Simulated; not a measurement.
# Worked example: Zn(CH3)Br + C4H11N → Zn(CH3)(NH2) + C4H9Br

Species: Zn(CH3)Br, singlet; C4H11N (tert-butylamine) `CC(C)(C)N`, singlet; Zn(CH3)(NH2), singlet; C4H9Br (2-bromo-2-methylpropane) `CC(C)(C)Br`, singlet. The partners trade Br for NH2: Zn–Br and C–NH2 bonds give way to Zn–NH2 and C–Br.

Shapes, held fixed at every level: PBE0-D4/def2-TZVP. Flexible molecules stand in one conformer, not always the lowest. Programs: an electronic-structure code. Electronic energies: no zero-point or thermal term.

At wB97X-V/def2-TZVPP; 1 Eh = 2625.50 kJ/mol:

| species | energy (Eh) |
| --- | --- |
| Zn(CH3)Br | -4393.123573 |
| C4H11N | -213.829325 |
| Zn(CH3)(NH2) | -1875.109391 |
| C4H9Br | -2731.796496 |

**Question.** Work out ΔE of the reaction at this level.

**Answer.** 
1. Products less reactants: (-1875.109391) + (-2731.796496) − [(-4393.123573) + (-213.829325)] = 0.047011 Eh = +123.4 kJ/mol.

Other levels give +110.0 (PBE-D4/def2-TZVPP) to +157.9 kJ/mol (HF/def2-TZVPP). No measured value is set beside it here. Relativity is left out for Br, Zn unless named.

Run times: 35 timed runs behind this (inputs of 6 to 16 atoms) needed 0.65 s to 10 min of wall time each (median 5.5 s), on 2 to 4 threads of various AMD EPYC and Arm Neoverse processors (where recorded), plus one NVIDIA H100 GPU for 9 of the runs. Some hosts and some GPUs were shared with other jobs. The program was a development build.
